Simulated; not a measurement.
Gas-phase electronic energies from the program, PBE0-D4/def2-TZVP geometries. CCSD(T)/CBS is the MP2 limit (def2-TZVPP, def2-QZVPP) plus CCSD(T) − MP2 in def2-TZVPP, frozen cores. DFT in def2-TZVPP. Elements past krypton have def2 core potentials. For Hf, Zr outer-core shells are correlated without core-valence functions, which leaves a few kJ/mol of doubt a bond. One conformer a species, not always the lowest.

Consider the redistribution: `[Cl][Zr]([Cl])([Cl])[Cl]` + `C[NH][Hf]([F])([F])[F]` → `C[NH][Zr]([Cl])([Cl])[Cl]` + `[F][Hf]([F])([F])[Cl]`.

```csv
species,BHLYP energy (Eh)
`[Cl][Zr]([Cl])([Cl])[Cl]`,-1888.15141
`C[NH][Hf]([F])([F])[F]`,-443.02382
`C[NH][Zr]([Cl])([Cl])[Cl]`,-1523.13827
`[F][Hf]([F])([F])[Cl]`,-808.04268
```

Work out ΔE.

ΔE = (-1523.13827) + (-808.04268) − (-1888.15141) − (-443.02382) = -0.00572 Eh = -3.6 kcal/mol. CCSD(T)/CBS gives -3.8 kcal/mol.

Largest T1 diagnostic among the species: 0.016.

From BLYP to BHLYP (50 % exact exchange), in def2-TZVPP and without D4, ΔE moves by −0.9 kcal/mol. Leaving LDA and LC-ωPBE aside and taking each functional with its dispersion term where it has one, the values, not all of them listed here, spread over 0.9 kcal/mol, from ωB97X-V to BLYP-D4.

Wall times of runs on species here: PBE0-D4/def2-TZVP vibrational analysis (4 runs), 37 s to 2.5 min each. They ran on 2 to 4 threads of Arm Neoverse V2 or Intel Xeon Platinum 8488C (where recorded), plus one NVIDIA H100 GPU for one of the runs. Some shared hosts and GPUs; development build.
